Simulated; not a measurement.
Someone proposes this structure and relaxes it. C2H10OSi2 (intended: SMILES C[SiH2][Si@@H](C)O), torsions set: C1-Si2-Si3-O5 = 0 deg, H6-C1-Si2-Si3 = 0 deg, Si2-Si3-C4-H12 = -60 deg.

```xyz
15

C      0.2945    -0.5718     2.2276
Si    -0.9379    -0.0833     0.9144
Si     0.0102    -0.2936    -1.0959
C      0.0180     1.3670    -1.9470
O      1.6237    -0.8489    -0.9134
H      1.2490    -0.8680     1.7464
H     -0.1068    -1.4257     2.8111
H      0.4721     0.2884     2.9051
H     -2.1149    -0.9605     0.9945
H     -1.3450     1.3144     1.1194
H     -0.7554    -1.2551    -1.9029
H     -1.0247     1.7274    -2.0626
H      0.4886     1.2677    -2.9466
H      0.5945     2.0923    -1.3368
H      1.5340    -1.7502    -0.5131
```
Charge 0, spin multiplicity 1.

Task: What does the optimisation end at, by PBE0/def2-TZVP, restricted?

Result: After 34 energy evaluations the energy has fallen by 9.15 kcal/mol and the intended bonds are there. The end point (C1): minimum. The set torsions now read -55, 61, -60°.

Final geometry:
```xyz
15

C     -0.0122    -0.9605     2.3887
Si    -0.6199     0.2788     1.1084
Si     0.1910    -0.1885    -1.0521
C     -0.2496     1.1438    -2.2764
O      1.8487    -0.3003    -1.0725
H      1.0779    -0.9431     2.4618
H     -0.3205    -1.9756     2.1281
H     -0.4171    -0.7272     3.3759
H     -2.1132     0.2645     1.0734
H     -0.2077     1.6540     1.5180
H     -0.4024    -1.4911    -1.4943
H     -1.3343     1.2570    -2.3488
H      0.1360     0.8922    -3.2674
H      0.1749     2.1043    -1.9762
H      2.2484    -1.0082    -0.5664
```

Another start of this set ends 0.26 kcal/mol lower at this level (same bonds; that end against this one: another conformation, C–Si–Si–C torsions 54° against 173°; C1). Bonds are judged by distance (1.2 times the sum of covalent radii, 1.32 for bridging hydrogen, 1.5 where pieces are held stiffly; atoms across a flat four-ring of two O, N, S or halogen bridges, and doubly bridged s-block atoms, are not joined).
